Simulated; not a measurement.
`[F][GeH]([F])[F]` + propene → `C=C[CH2][GeH]([F])[F]` + H–F at 600 K and 1 bar (formal exchange of groups at a Ge–F bond).

Isolated molecules relaxed with PBE0-D4/def2-TZVP; ΔE leaves out vibrations. CCSD(T)/CBS adds triple-zeta CCSD(T) − MP2 to the extrapolated MP2 energy (def2 sets, frozen cores). This one scheme is used for every species. For Ge outer-core shells are correlated without core-valence functions, which leaves a few kJ/mol of doubt a bond. Scalar relativity is left out up to krypton. Each species was taken in one conformer, which may not be the lowest.

| species | CCSD(T)/CBS energy (Eh) | H − E (kJ/mol) | S (J/(mol·K)) |
| --- | --- | --- | --- |
| `[F][GeH]([F])[F]` | -2376.20168 | 80.2 | 351.9 |
| `C=CC` | -117.74610 | 248.6 | 323.1 |
| `C=C[CH2][GeH]([F])[F]` | -2393.53011 | 288.6 | 483.8 |
| H–F | -100.39570 | 42.3 | 194.0 |

H − E and S are ideal-gas, rigid-rotor, harmonic terms from PBE0-D4/def2-TZVP, for one conformer and one mirror image of each species. 1 Eh = 2625.50 kJ/mol, R = 8.31446 J/(mol·K).

Q: By hand: ΔE, ΔH, ΔS and ΔG.

A: ΔE = (-2393.53011) + (-100.39570) − (-2376.20168) − (-117.74610) = 0.02197 Eh = 57.7 kJ/mol. Δ(H − E) = 288.6 + 42.3 − 80.2 − 248.6 = 2.1, so ΔH = 59.8 kJ/mol. ΔS = 483.8 + 194.0 − 351.9 − 323.1 = 2.8 J/(mol·K). ΔG = 59.8 − 600 × (2.8)/1000 = 58.1 kJ/mol.

Q: By hand: the equilibrium constant, and the temperature at which ΔG would vanish if ΔH and ΔS stayed fixed.

A: log₁₀ K = −ΔG/(RT ln 10) = -5.1. ΔG = 0 at ΔH/ΔS = 21357 K, far beyond where these terms or the molecules hold.

The number of gas molecules stays the same, so ΔS is small and ΔH decides. A doubt of 5 kJ/mol in ΔE shifts log₁₀ K by 0.4 here. Other conformers and mirror images would add mixing entropy, several J/(mol·K) or more a flexible species. Modes under 60 cm⁻¹, often nearly free rotors, make the harmonic entropy too high. These are equilibria of isolated gas molecules and say nothing of rates. Largest T1 diagnostic: 0.012 (customary marks: 0.02 for closed shells, 0.045 for open ones).

Wall times of runs on species here (2 to 12 atoms): PBE0-D4/def2-TZVP relaxation (4 runs), 0.76 to 17 s each on 2 to 3 threads, plus one NVIDIA H100 GPU for one of the runs; PBE0-D4/def2-TZVP vibrational analysis (4 runs), 1.2 s to 2.4 min each on 2 to 3 threads, plus one NVIDIA H100 GPU for one of the runs. The processor was AMD EPYC 7R13 (where recorded). Some hosts and some GPUs were shared, and the program was a development build.
